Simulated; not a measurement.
U+, configuration [Rn] 5f3 7s2. Method: Dirac Kohn-Sham, PBE, spin-unpolarised, spherical densities, point nucleus; open shells fill j = l - 1/2 first; computed with a radial shooting solver on a logarithmic mesh with Libxc functionals.

Normalised radial functions P(r) = r R(r) (large component), r in bohr:

r            6p3/2
0.0007524   0.0007
0.001028    0.0013
0.001416    0.0022
0.001934    0.0039
0.002663    0.0070
0.003667    0.0121
0.00501     0.0205
0.0069      0.0341
0.009426    0.0543
0.01298     0.0831
0.01773     0.1172
0.02442     0.1489
0.03363     0.1563
0.04595     0.1109
0.06327    -0.0073
0.08644    -0.1548
0.119      -0.2147
0.1639     -0.0564
0.224       0.2210
0.3084      0.2784
0.4214     -0.0693
0.5803     -0.4408
0.7991     -0.2527
1.092       0.3792
1.503       0.8369
2.054       0.7652
2.828       0.4067
3.864       0.1330
5.321       0.0225
7.328       0.0017
10.01       0.0000

6p3/2: eigenvalue -28.181 eV, 4 radial nodes at r = 0.0623, 0.175, 0.402, 0.915 bohr, <r> = 1.88 bohr, 90 % of the charge inside 2.71 bohr.

Run time: the calculation behind this needed 0.34 s of wall time on one thread (processor not recorded).
